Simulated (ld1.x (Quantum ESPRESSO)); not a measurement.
Before and after: ultrasoft potential for Am (Z = 95)

| Item | Value |
| --- | --- |
| Element | americium |
| Generator | ld1.x (Quantum ESPRESSO) 7.5 |
| Type | ultrasoft |
| Functional | PBE |
| Relativity | scalar-relativistic |
| Frozen core | [Xe] 4f14 5d10 |
| Valence charge | 17 |
| Reference configuration | 5f7 6s2 6p6 6d0 7s2 7p0 |
| Partial waves | 6s (bound): rcut 1.80, rcutus 2.45 bohr; 7s (bound): rcut 1.80, rcutus 2.45 bohr; 6p (bound): rcut 2.30, rcutus 2.65 bohr; 7p (bound, empty): rcut 2.30, rcutus 2.65 bohr; 6d (bound, empty): rcut 2.25, rcutus 2.90 bohr; 6d channel at 1.8 Ry: rcut 2.25, rcutus 2.90 bohr; 5f (bound): rcut 1.20, rcutus 1.40 bohr; 5f channel at 0.8 Ry: rcut 1.20, rcutus 1.40 bohr |
| Local potential | all-electron potential smoothed inside 1.60 bohr (lloc = -2) |
| Core correction | Bessel-smoothed model core inside 1.10 bohr |
| Augmentation charge | PSQ, radius 1.15 bohr |

Change: waves 6s (bound): rcut 1.80, rcutus 1.92 bohr; 7s (bound): rcut 1.80, rcutus 1.92 bohr.

Cutoffs: the cutoffs (Ry, on a coarse ladder) from which the occupation-weighted sum of valence levels, in a spherical-Bessel basis at the reference potential, stays within 10 and 1 mRy of its value at 400 Ry; they do not see the model core or the augmentation charge, which bear on the density cutoff. Errors are all-electron minus pseudo energies relative to the spin-unpolarised reference configuration.

Task: What does the change do?

Result: The potential gets neither clearly harder nor softer (90 Ry and 140 Ry → 90 Ry and 140 Ry); the number of tests with a reliable result goes from 7 to 4 (the test run of the changed file stopped, so its transferability is not established); of the 4 tests that both files solve, the error grows in 1 and shrinks in 0 by more than 15 % and 0.3 meV (median size 12.8 → 12.6 meV); the range in which the s phases agree widens (upper end 2.2 → 3.7); neither file shows a bound ghost.

| quantity | base | changed |
| --- | --- | --- |
| cutoff, loose | 90 Ry | 90 Ry |
| cutoff, tight | 140 Ry | 140 Ry |
| bound ghosts | none | none |
| tests with a reliable result | 7 of 7 | 4 of 7 (the test run stopped) |
| error for 5f7 6s2 6p6 6d0 7s1 7p0, meV [ΔE 6.39 eV] | -6.3 | -6.3 |
| error for 5f7 6s2 6p6 6d0 7s0 7p0, meV [ΔE 18.27 eV] | -18 | -18 |
| error for 5f6 6s2 6p6 6d0 7s0 7p0, meV [ΔE 40.96 eV] | -23 | -27 |
| error for 5f7 6s2 6p6 6d0 7s0 7p2, meV [ΔE 6.36 eV] | -7.3 | -7.0 |
| s: phases at 3.17 bohr within 0.05 rad from the reference energy up to (Ry; the scan ends near 5) | 2.2 | 3.7 |
| p: phases at 3.17 bohr within 0.05 rad from the reference energy up to (Ry; the scan ends near 5) | to the end of the scan | to the end of the scan |
| d: phases at 3.17 bohr within 0.05 rad from the reference energy up to (Ry; the scan ends near 5) | to the end of the scan | to the end of the scan |
| f: phases at 3.17 bohr within 0.05 rad from the reference energy up to (Ry; the scan ends near 5) | to the end of the scan | to the end of the scan |
| lowest overlap eigenvalue by channel | s 0.09, p 0.02, d 0.16, f 0.86 | s 0.24, p 0.02, d 0.16, f 0.86 |

Timing: of two timed runs behind this, the shorter took 2.7 s of wall time and the longer 3.2 s, on one thread (processor not recorded).
